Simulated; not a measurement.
Db9+, configuration [Rn] 5f10.

Method: scalar-relativistic Kohn-Sham, r2SCAN, spin-polarised, spherical densities, finite nucleus; open shells are filled with parallel spins first (spin-orbit coupling, left out, can overturn this in heavy ions); meta-GGA in the generalised Kohn-Sham scheme; Fermi nuclear charge, rms radius 5.96 fm (estimated from 0.836 A^(1/3) + 0.57 fm); computed with a radial shooting solver on a logarithmic mesh with Libxc functionals.

Energy parts (hartree):
total: -39431.0815
kinetic: 49642.0872
electron-nucleus: -102282.9388
Hartree: 13807.0115
exchange-correlation: -597.2414

Orbitals (lengths in bohr, moments of r in powers of bohr):
orbital  occ.  eigenvalue (hartree)       <r^4>      <r^2>  <1/r>      <r>
1s down     1             -5951.422   9.321e-08  0.0001756  159.7  0.01105
1s up       1             -5951.422   9.321e-08  0.0001756  159.7  0.01105
2s up       1             -1180.627  0.00001185   0.002574  37.75  0.04634
2s down     1             -1180.627  0.00001185   0.002574  37.75  0.04634
2p up       3             -926.4003  0.00001277   0.002515  28.73  0.04520
2p down     3             -926.3994  0.00001277   0.002515  28.73  0.04520
3s up       1             -315.2028   0.0004174    0.01659  13.68   0.1202
3s down     1             -315.1559   0.0004173    0.01658  13.68   0.1202
3p up       3             -246.4595   0.0005657    0.01900  11.21   0.1278
3p down     3             -246.4078   0.0005656    0.01900  11.21   0.1278
3d up       5             -198.6756   0.0004489    0.01608  10.19   0.1173
3d down     5             -198.6355   0.0004487    0.01608  10.19   0.1173
4s up       1             -90.85885    0.007915    0.07455  5.992   0.2570
4s down     1             -90.83808    0.007920    0.07458  5.989   0.2571
4p up       3             -68.47935     0.01198    0.09096  5.050   0.2831
4p down     3             -68.46824     0.01197    0.09097  5.048   0.2831
4d up       5             -50.18089     0.01465    0.09822  4.538   0.2924
4d down     5             -50.16507     0.01463    0.09820  4.537   0.2924
4f up       7             -32.33611     0.01411    0.09092  4.189   0.2804
4f down     7             -32.29808     0.01407    0.09089  4.188   0.2803
5s up       1             -26.05647      0.1228     0.2975  2.792   0.5161
5s down     1             -25.93842      0.1218     0.2964  2.801   0.5150
5p up       3             -18.78482      0.2098     0.3862  2.351   0.5870
5p down     3             -18.62809      0.2088     0.3850  2.358   0.5860
5d up       5             -12.27271      0.3655     0.4997  2.009   0.6647
5d down     5             -12.09989      0.3670     0.4997  2.013   0.6644
6s up       1              -8.10896       2.044      1.218  1.293    1.047
6s down     1              -8.00347       2.106      1.236  1.280    1.055
5f up       7              -6.15446      0.9512     0.7641  1.589   0.8126
6p up       3              -6.02271       4.015      1.706  1.060    1.240
5f down     3              -5.99208      0.9906     0.7761  1.582   0.8180
6p down     3              -5.95784       4.133      1.731  1.049    1.249

The highest occupied level is 6p down at -162.12 eV. Spin moment in Bohr magnetons: 4. Summed over all electrons, <r^2> = 31.62 bohr^2, which gives a Langevin (diamagnetic) susceptibility term of -25 x 10^-6 cm^3/mol. The spin density at the nucleus is -20.4 e/bohr^3 (1s 0.1, 2s -4.6, 3s -75.0, 4s 94.5, 5s -215.6, 6s 180.2).

Cost: the calculation behind this needed 0.26 s (wall time) on one thread (processor not recorded).
